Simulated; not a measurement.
Species: the neptunium ion Np+. Configuration: [Rn] 5f4 6d1 7s1.

Calculated with a radial shooting solver on a logarithmic mesh with Libxc functionals: scalar-relativistic Kohn-Sham, LB94 model potential, spin-polarised, spherical densities, finite nucleus; open shells are filled with parallel spins first (spin-orbit coupling, left out, can overturn this in heavy ions); Fermi nuclear charge, rms radius 5.7436 fm.

Energy parts (Ry):
part                    energy
kinetic             68003.5956
electron-nucleus  -145916.5019
Hartree             21377.5471
(The LB94 potential has no energy functional, so no total or exchange-correlation energy is given.)

Orbitals (lengths in bohr, moments of r in powers of bohr; r(90%) holds 90 % of the orbital's charge):
orbital  occ.  eigenvalue (Ry)      <r^2>  r(90%)   <1/r>
1s up       1        -8775.534  0.0002533  0.0249   125.1
1s down     1        -8775.533  0.0002533  0.0249   125.1
2s up       1        -1650.066   0.003777  0.0880   29.51
2s down     1        -1650.067   0.003777  0.0880   29.51
2p up       3        -1367.165   0.003393  0.0861   24.53
2p down     3        -1367.165   0.003393  0.0861   24.53
3s up       1        -419.3666    0.02419   0.213   10.86
3s down     1        -419.3583    0.02418   0.213   10.86
3p up       3        -341.0286    0.02601   0.224   9.471
3p down     3        -341.0184    0.02601   0.224   9.471
3d up       5        -273.8656    0.02168   0.211   8.781
3d down     5        -273.8586    0.02167   0.211   8.781
4s up       1        -108.3263     0.1118   0.450   4.734
4s down     1        -108.3002     0.1118   0.450   4.733
4p up       3        -82.83078     0.1307   0.489   4.156
4p down     3        -82.81209     0.1308   0.490   4.155
4d up       5        -57.40112     0.1422   0.519   3.760
4d down     5        -57.38551     0.1423   0.520   3.758
4f up       7        -30.57299     0.1402   0.535   3.426
4f down     7        -30.55486     0.1403   0.536   3.425
5s up       1        -24.93705     0.4737   0.919   2.161
5s down     1        -24.94446     0.4729   0.918   2.163
5p up       3        -16.93469     0.6053    1.04   1.855
5p down     3        -16.92618     0.6033    1.04   1.858
5d up       5         -8.64071     0.8402    1.25   1.539
5d down     5         -8.60529     0.8343    1.25   1.545
5f up       4         -1.22915      2.238    2.17  0.9857
5f down     0         -1.15311      2.335    2.23  0.9822
6s up       1         -4.59555      2.262    2.02  0.9309
6s down     1         -4.48595      2.279    2.03  0.9295
6p up       3         -2.63912      3.471    2.53  0.7373
6p down     3         -2.55285      3.587    2.58  0.7261
6d up       1         -0.93868      8.671    4.15  0.4630
6d down     0         -0.93941      9.420    4.33  0.4402
7s up       1         -1.02031      13.78    5.03  0.3586
7s down     0         -1.05983      13.96    5.05  0.3546

The highest occupied level is 6d up at -12.771 eV. The configuration is held as typed, so some empty levels lie below it. The electron density at the nucleus is 7.477e+06 e/bohr^3 (large components only). The density falls to 0.001 e/bohr^3 at r = 4.61 bohr. Summed over all electrons, <r^2> = 74.90 bohr^2, which gives a Langevin (diamagnetic) susceptibility term of -59.3 x 10^-6 cm^3/mol.

Timing: the run behind this took 1.9 s of wall time on one thread (processor not recorded).
